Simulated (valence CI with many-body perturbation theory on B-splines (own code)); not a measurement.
# From CI to CI+MBPT in At77+

Calculated by configuration interaction combined with many-body perturbation theory (CI+MBPT): six valence electrons over a frozen Dirac-Fock core [He], a basis of 9 s, 9 p, 8 d, 6 f, 3 g, 1 h functions for each j, with the one-electron correlation potential Σ1 (screened to all orders), the two-electron term Σ2, the three-electron term Σ3, Breit, model QED; selected single and double excitations, second order for the rest, scaled by the run's own slope (own B-spline code, finite nucleus).

No measured spectrum was set against this ion. As an estimate, large intervals hold to a few tenths of a per cent, small ones and those within an open d or f shell to about a per cent. Among the levels kept, up to 1900 cm⁻¹ of a level comes from second order outside the variational space, and about a tenth of that is noise between levels of different J, which matters for small intervals.

Each rung adds one term. CI alone is the Dirac-Coulomb CI over the frozen core; QED comes last and gives the full result, which names the levels. Energies are above (2s^2 2p1/2^2 2p3/2^2) J=2 on the same rung, in × 10³ cm⁻¹.

Levels are named by their leading jj configuration (3d3/2^4 stands for four electrons in 3d with j = 3/2), which in mixed levels can hold well under half, so a name can repeat and another be missing. Letters in brackets count levels of one name in rising energy.

| Level | CI alone | + Σ1 | + Σ2 | + Σ3 | + Breit | Full |
| --- | --- | --- | --- | --- | --- | --- |
| (2s^2 2p1/2^2 2p3/2^2) J=0 | 499.08 | 499.09 | 501.43 | 501.02 | 608.19 | 607.92 |
| (2s^2 2p1/2 2p3/2^3) J=1 | 21846 | 21848 | 21850 | 21849 | 21633 | 21652 |
| (2s^2 2p1/2 2p3/2^3) J=2 | 22092 | 22095 | 22096 | 22095 | 21779 | 21799 |
| (2s 2p1/2^2 2p3/2^3) J=2 | 26040 | 26039 | 26036 | 26033 | 25977 | 25759 |
| (2s 2p1/2^2 2p3/2^3) J=1 | 26836 | 26835 | 26830 | 26826 | 26810 | 26592 |
| (2s^2 2p3/2^4) J=0 | 44169 | 44174 | 44178 | 44176 | 43720 | 43757 |
| (2s 2p1/2 2p3/2^4) J=0 | 48006 | 48008 | 48008 | 48005 | 47742 | 47542 |
| (2s 2p1/2 2p3/2^4) J=1 | 48407 | 48409 | 48407 | 48403 | 48078 | 47878 |
| (2p1/2^2 2p3/2^4) J=0 | 53204 | 53202 | 53195 | 53189 | 53142 | 52707 |
| (2s^2 2p1/2^2 2p3/2 3s) J=2 | 92114 | 92116 | 92118 | 92116 | 91995 | 92030 |
| (2s^2 2p1/2^2 2p3/2 3s) J=1 | 92196 | 92198 | 92200 | 92198 | 92083 | 92118 |
| (2s^2 2p1/2^2 2p3/2 3p1/2) J=1 | 93336 | 93338 | 93339 | 93337 | 93304 | 93270 |
| (2s^2 2p1/2^2 2p3/2 3p1/2) J=2 | 93371 | 93372 | 93373 | 93371 | 93309 | 93276 |
| (2s^2 2p1/2^2 2p3/2 3p3/2) J=3 | 99660 | 99662 | 99663 | 99661 | 99515 | 99488 |
| (2s^2 2p1/2^2 2p3/2 3p3/2) J=1 | 99658 | 99660 | 99661 | 99659 | 99523 | 99496 |
| (2s^2 2p1/2^2 2p3/2 3p3/2) J=2 | 99934 | 99936 | 99937 | 99935 | 99805 | 99778 |
| (2s^2 2p1/2^2 2p3/2 3p3/2) J=0 | 100152 | 100154 | 100157 | 100155 | 100066 | 100039 |
| (2s^2 2p1/2^2 2p3/2 3d3/2) J=2 | 100811 | 100814 | 100816 | 100814 | 100684 | 100646 |
| (2s^2 2p1/2^2 2p3/2 3d3/2) J=3 | 100913 | 100915 | 100918 | 100916 | 100757 | 100719 |
| (2s^2 2p1/2^2 2p3/2 3d3/2) J=1 | 100923 | 100925 | 100928 | 100926 | 100797 | 100759 |
| (2s^2 2p1/2^2 2p3/2 3d3/2) J=0 | 100921 | 100923 | 100927 | 100925 | 100850 | 100812 |
| (2s^2 2p1/2^2 2p3/2 3d5/2) J=4 | 102359 | 102361 | 102364 | 102362 | 102176 | 102142 |
| (2s^2 2p1/2^2 2p3/2 3d5/2) J=2 | 102460 | 102462 | 102464 | 102462 | 102290 | 102256 |
| (2s^2 2p1/2^2 2p3/2 3d5/2) J=3 | 102623 | 102625 | 102627 | 102626 | 102433 | 102399 |
| (2s^2 2p1/2^2 2p3/2 3d5/2) J=1 | 102717 | 102720 | 102722 | 102720 | 102567 | 102532 |
| (2s^2 2p1/2 2p3/2^2 3s) J=2 [a] | 113892 | 113897 | 113899 | 113897 | 113504 | 113559 |
| (2s^2 2p1/2 2p3/2^2 3s) J=1 [a] | 114011 | 114016 | 114018 | 114015 | 113622 | 113677 |
| (2s^2 2p1/2 2p3/2^2 3s) J=3 | 114218 | 114223 | 114227 | 114224 | 113697 | 113752 |
| (2s^2 2p1/2 2p3/2^2 3s) J=2 [b] | 114291 | 114296 | 114298 | 114295 | 113787 | 113842 |
| (2s^2 2p1/2 2p3/2^2 3s) J=0 | 114594 | 114599 | 114603 | 114600 | 114255 | 114309 |
| (2s^2 2p1/2 2p3/2^2 3s) J=1 [b] | 114640 | 114645 | 114647 | 114644 | 114282 | 114337 |

(1) How does the ionisation energy move along the ladder, and which term matters most?

Results:

(1) CI alone 22059, + Σ1 22060, + Σ2 22060, + Σ3 22060, + Breit 22036, + QED 22031 eV. The largest step is Breit, -24 eV. NIST lists 22030 ± 120 eV (theoretical).

Timing: the calculation behind this needed 5.1 min of wall time on one thread of Intel Xeon at 2.3 GHz. The host was shared with other jobs, which can slow a run.
